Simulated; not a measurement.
Results of a calculation; reference values are marked as such.
The thallium ion Tl4+, 77 electrons, occupied as [Kr] 4d10 4f14 5s2 5p5.75 5d9.25 (fractional occupations, a model configuration).

Level of theory: Dirac Kohn-Sham, XLYP, spin-unpolarised, spherical densities, point nucleus; open shells fill j = l - 1/2 first (a radial shooting solver on a logarithmic mesh with Libxc functionals).

Energy parts (hartree):
| part | energy |
|---|---|
| total | -20286.5457 |
| kinetic | 23519.4583 |
| electron-nucleus | -51139.9511 |
| Hartree | 7716.5708 |
| exchange-correlation | -382.6238 |

Orbitals (lengths in bohr, moments of r in powers of bohr):
orbital  occ.  eigenvalue (hartree)      <r>
1s1/2       2             -3143.950  0.01631
2s1/2       2             -560.7144  0.06804
2p1/2       2             -538.2273  0.05588
2p3/2       4             -462.2723  0.06468
3s1/2       2             -135.1283   0.1770
3p1/2       2             -125.0071   0.1674
3p3/2       4             -108.1210   0.1835
3d3/2       4             -91.45543   0.1595
3d5/2       6             -87.85013   0.1644
4s1/2       2             -31.48853   0.3914
4p1/2       2             -27.13154   0.3931
4p3/2       4             -23.02457   0.4274
4d3/2       4             -15.92429   0.4333
4d5/2       6             -15.15825   0.4444
5s1/2       2              -6.50098   0.8745
4f5/2       6              -5.99143   0.4641
4f7/2       8              -5.82217   0.4705
5p1/2       2              -5.03164   0.9356
5p3/2    3.75              -4.27457    1.026
5d3/2       4              -2.24061    1.277
5d5/2    5.25              -2.14967    1.316
6s1/2       0              -1.73629    2.082
6p1/2       0              -1.38383    2.361
6p3/2       0              -1.27415    2.546

The highest occupied level is 5d5/2 at -58.496 eV. Summed over all electrons, <r^2> = 34.18 bohr^2, which gives a Langevin (diamagnetic) susceptibility term of -27.1 x 10^-6 cm^3/mol. The density falls to 0.001 e/bohr^3 at r = 3.06 bohr.

Time and hardware: the calculation behind this took 0.21 s on one thread (processor not recorded).
